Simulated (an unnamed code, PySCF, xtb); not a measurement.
Energy difference R1 + R2 → P1, each structure at its B3LYP-D3(BJ)/def2-SVP stationary point, reached from a drawn start (curvature not checked).
R1, HF (SMILES F) (charge 0, multiplicity 1):
```xyz
2

F      0.000     0.000     0.462
H      0.000     0.000    -0.462
```
R2, FH7O7Si2 (SMILES F.O[Si](O)(O)O[Si](O)(O)O) (charge 0, multiplicity 1, Z-matrix in Å and degrees):
```
O
Si 1 1.6415
O 2 1.6410 1 116.12
H 3 0.9643 2 117.06 1 84.10
O 2 1.6456 3 107.87 4 -38.80
H 5 0.9647 2 116.44 3 155.54
Si 1 1.6552 2 135.53 3 100.97
O 7 1.6343 1 114.22 2 145.01
H 8 0.9766 7 112.97 1 -90.84
O 7 1.6408 8 110.55 9 149.29
H 10 0.9643 7 115.85 8 -35.28
O 2 1.6717 3 105.70 4 -161.63
H 12 0.9651 2 116.75 3 37.28
O 7 1.6851 8 106.33 9 25.47
H 14 0.9808 7 111.97 8 -148.71
F 9 1.8484 8 145.70 7 -11.54
H 16 0.9608 9 85.53 8 -8.82
```
P1, F2H8O7Si2 (SMILES F.F.O[Si](O)(O)O[Si](O)(O)O) (charge 0, multiplicity 1):
```tsv
atom	x (Å)	y (Å)	z (Å)
O	1.8250	2.5028	0.3292
Si	1.1166	1.0938	0.8015
O	1.7392	-0.2378	-0.0114
O	1.3760	0.7288	2.3813
O	-0.4700	1.2351	0.3962
Si	-1.4380	0.3628	-0.6372
O	-2.4452	1.4152	-1.3999
O	-0.3808	-0.4371	-1.6342
O	-2.3438	-0.7653	0.1341
H	2.7718	2.5844	0.4954
H	1.2391	-0.3342	-0.8603
H	1.0142	1.3262	3.0455
H	-2.1003	2.2989	-1.5728
H	-0.5168	-1.4127	-1.6969
H	-3.2387	-0.5164	0.3905
F	0.8604	-2.3969	0.8397
H	1.3267	-1.5715	0.5946
F	-0.3842	-3.0047	-1.2211
H	0.0487	-2.8713	-0.3740
```

P less R. No zero-point or thermal terms. One arrangement of each flexible species, with no search for the lowest. No counterpoise correction.

Cores are frozen in the correlated methods.

Programs: unnamed code; PySCF for M06-2X and the D3/D4 terms; xtb for the GFN methods. No computed number here is a measurement.

```json
[
 {"level": "GFN2-xTB", "reaction energy (kJ/mol)": "-43.4"},
 {"level": "HF/cc-pV(D+d)Z", "reaction energy (kJ/mol)": "-24.7"},
 {"level": "PBE-D4/def2-TZVPP", "reaction energy (kJ/mol)": "-49.2"},
 {"level": "BLYP-D3(BJ)/def2-TZVPP", "reaction energy (kJ/mol)": "-46.0"},
 {"level": "r2SCAN-D4/def2-TZVPP", "reaction energy (kJ/mol)": "-46.6"},
 {"level": "M06-2X/def2-TZVPP", "reaction energy (kJ/mol)": "-38.5"},
 {"level": "wB97X-V/def2-TZVPP", "reaction energy (kJ/mol)": "___"},
 {"level": "SCS-MP2/cc-pV(Q+d)Z", "reaction energy (kJ/mol)": "___"},
 {"level": "CCSD(T)/cc-pV(D+d)Z", "reaction energy (kJ/mol)": "___"}
]
```

Problem. What belongs in the gaps?

Solution. 
- wB97X-V/def2-TZVPP, reaction energy (kJ/mol): -40.1
- SCS-MP2/cc-pV(Q+d)Z, reaction energy (kJ/mol): -29.5
- CCSD(T)/cc-pV(D+d)Z, reaction energy (kJ/mol): -51.5
